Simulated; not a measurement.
Geometry optimisation, DFT PBE-D3(BJ), scalar-relativistic, plane waves, PAW.

Input file:

```yaml
crystal:
  lattice:
    - [7.398, 0.0, 0.0]
    - [-3.699, 6.406856, 0.0]
    - [0.0, 0.0, 11.0]
  atoms:
    - { symbol: C, position: [0.0, 0.0, 0.0909091] }
    - { symbol: C, position: [0.2222222, 0.1111111, 0.0909091] }
    - { symbol: C, position: [0.0, 0.3333333, 0.0909091] }
    - { symbol: C, position: [0.2222222, 0.4444444, 0.0909091] }
    - { symbol: C, position: [0.0, 0.6666667, 0.0909091] }
    - { symbol: C, position: [0.2222222, 0.7777778, 0.0909091] }
    - { symbol: C, position: [0.3333333, 0.0, 0.0909091] }
    - { symbol: C, position: [0.5555556, 0.1111111, 0.0909091] }
    - { symbol: C, position: [0.3333333, 0.3333333, 0.0909091] }
    - { symbol: C, position: [0.5555556, 0.4444444, 0.0909091] }
    - { symbol: C, position: [0.3333333, 0.6666667, 0.0909091] }
    - { symbol: C, position: [0.5555556, 0.7777778, 0.0909091] }
    - { symbol: C, position: [0.6666667, 0.0, 0.0909091] }
    - { symbol: C, position: [0.8888889, 0.1111111, 0.0909091] }
    - { symbol: C, position: [0.6666667, 0.3333333, 0.0909091] }
    - { symbol: C, position: [0.8888889, 0.4444444, 0.0909091] }
    - { symbol: C, position: [0.6666667, 0.6666667, 0.0909091] }
    - { symbol: C, position: [0.8888889, 0.7777778, 0.0909091] }
    - { symbol: S, position: [0.9525884, 0.3935988, 0.2481818] }
    - { symbol: H, position: [1.090329, 0.329195, 0.2663636] }
    - { symbol: H, position: [1.0957518, 0.5940974, 0.2663636] }
basis:
  ecutwfc: 420.0
kpoints:
  mp_grid: { grid: [2, 2, 1] }
hamiltonian:
  xc: pbe
  dispersion: d3bj
  pseudopotentials: { kind: paw, paw: { folder: soft_1 } }
scf:
  occupations: { method: fermi_dirac, width: 0.02 }
  lower_state_search: "off"
relax:
  f_tol: 0.03
  max_steps: 60
  adjacent_minimum: "off"
```

Launched with:

```bash
$ dft run input.yaml --threads 1 --pin off --max-ram 3072MiB --backend cpu --events-out ev --progress --plain --runs-dir out
```

Task: Where does it end, and by what steps?

Result: It converged. The force dipped under the threshold on the way, but the program's further checks kept it going. Limits of this set-up: slab without dipole correction. After 26 steps the energy has fallen by 5.513 eV; S19 moved furthest, 2.03 Å. Parted: C3–S19, C16–S19.

```
step  energy less start (eV)  largest force component (eV/Å)  accepted
   0                  0.0000                           6.557       yes
   1                 -1.2998                           5.318       yes
   2                 -2.7344                           4.816       yes
   3                 -3.7941                           3.247       yes
   4                 -4.4863                           2.303       yes
   5                 -4.9125                           1.227       yes
   6                 -5.2171                           1.065       yes
   7                 -5.3945                           0.727       yes
   8                 -5.4733                           0.267       yes
   9                 -5.4991                           0.232       yes
  10                 -5.4641                           0.918        no
  11                 -5.5037                           0.138       yes
  12                 -5.5052                           0.110       yes
  13                 -5.4998                           0.321        no
  14                 -5.5077                           0.047       yes
  15                 -5.5090                           0.072       yes
  16                 -5.5053                           0.358        no
  17                 -5.5100                           0.019       yes
  18                 -5.5106                           0.054       yes
  19                 -5.5109                           0.098       yes
  20                 -5.5113                           0.043       yes
  21                 -5.5116                           0.009       yes
  22                 -5.5122                           0.014       yes
  23                 -5.5123                           0.055       yes
  24                 -5.5124                           0.055       yes
  25                 -5.5126                           0.029       yes
  26                 -5.5126                           0.029       yes
```

```xyz
21
Lattice="7.3980 0.0000 0.0000 -3.6990 6.4069 0.0000 0.0000 0.0000 11.0000" Properties=species:S:1:pos:R:3
C -0.106 -0.034 0.831
C 1.132 0.680 0.832
C -1.324 2.098 0.820
C -0.105 2.802 0.818
C -2.568 4.223 0.829
C -1.324 4.941 0.830
C 2.375 -0.037 0.833
C 3.594 0.666 0.831
C 1.132 2.088 0.827
C 2.375 2.805 0.830
C -0.105 4.237 0.824
C 1.132 4.952 0.829
C 4.831 -0.048 0.830
C 6.074 0.670 0.827
C 3.594 2.102 0.829
C 4.831 2.815 0.825
C 2.375 4.234 0.830
C 3.594 4.937 0.832
S 6.504 2.971 4.483
H 7.309 2.263 3.660
H 6.320 3.920 3.537
```

Time of the run: 2.5 min on 1 thread of Arm Neoverse V2 (shared host), peak memory 0.61 GiB.
